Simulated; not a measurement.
C₂H₉FGeSi (`C[Si](C)(F)[GeH3]`) at its PBE0-D4/def2-TZVP geometry, where that method's forces vanish. Total charge 0; spin multiplicity 1.

```xyz
14

C     1.5431   -0.6079   -0.8685
Si    0.0528    0.3849   -0.3619
C    -1.5215   -0.3446   -1.0348
F     0.2140    1.8631   -0.9876
Ge   -0.0549    0.6315    2.0097
H     2.4660   -0.1474   -0.5094
H     1.6009   -0.6866   -1.9577
H     1.4872   -1.6195   -0.4572
H    -1.4747   -0.4220   -2.1246
H    -2.3860    0.2691   -0.7723
H    -1.6825   -1.3473   -0.6294
H    -0.2260   -0.7452    2.6820
H    -1.2470    1.5063    2.4370
H     1.2287    1.2656    2.5748
```

(1) What forces (eV/Å) does ωB97M-V/def2-TZVPP give on these atoms? (Best estimate.)

Answers

(1) Computed: 
```
C1   0.015 -0.009 -0.011
Si2 -0.019 -0.147  0.122
C3  -0.015 -0.007 -0.013
F4   0.013  0.121 -0.042
Ge5  0.000  0.005  0.001
H6  -0.062 -0.032 -0.023
H7  -0.004  0.003  0.077
H8   0.006  0.060 -0.026
H9  -0.004  0.004  0.077
H10  0.057 -0.041 -0.017
H11  0.007  0.060 -0.026
H12  0.012  0.092 -0.045
H13  0.085 -0.063 -0.032
H14 -0.091 -0.045 -0.042
```

Wall-clock times of runs on this molecule (14 atoms): PBE0-D4/def2-TZVPP single point, 3 s; B97M-V/def2-TZVPP single point, 6 s; wB97M-V/def2-TZVPP single point, 9 s; PBE0-D4/def2-TZVP relaxation, 24 s; PBE0-D4/def2-TZVP vibrational analysis, 2.7 min. They ran on 4 threads of Intel Xeon 6975P-C. The hosts were shared, and the program was a development build.
